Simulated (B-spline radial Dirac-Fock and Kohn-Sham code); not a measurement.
# Magnetic form factor of the 5d shell of Am²³⁺

System: Am²³⁺, [Xe] 4f14 5d4.

The computed values come from a B-spline atomic structure program: configuration-average Dirac-Fock orbitals. ⟨j_K⟩ is the integral of the 5d radial density with the spherical Bessel function j_K(4πsr), s = sin θ/λ.

```tsv
s (Å⁻¹)	⟨j0⟩	⟨j2⟩	⟨j4⟩
0	1.0000	0.0000	0.0000
0.05	0.9890	0.0044	0.0000
0.1	0.9566	0.0172	0.0001
0.15	0.9046	0.0375	0.0005
0.2	0.8357	0.0636	0.0015
0.25	0.7535	0.0937	0.0035
0.3	0.6621	0.1254	0.0069
0.35	0.5658	0.1567	0.0120
0.4	0.4687	0.1852	0.0189
0.45	0.3747	0.2094	0.0277
0.5	0.2871	0.2278	0.0382
0.6	0.1404	0.2443	0.0631
0.7	0.0395	0.2336	0.0895
0.8	-0.0158	0.2011	0.1128
0.9	-0.0340	0.1559	0.1289
1	-0.0272	0.1074	0.1352
1.1	-0.0076	0.0634	0.1315
1.2	0.0152	0.0287	0.1192
1.4	0.0479	-0.0074	0.0798
1.6	0.0534	-0.0089	0.0390
```

Radial moments of the shell: ⟨r²⟩ = 0.5999, ⟨r⁴⟩ = 0.5024, ⟨r⁶⟩ = 0.5404 in powers of bohr.
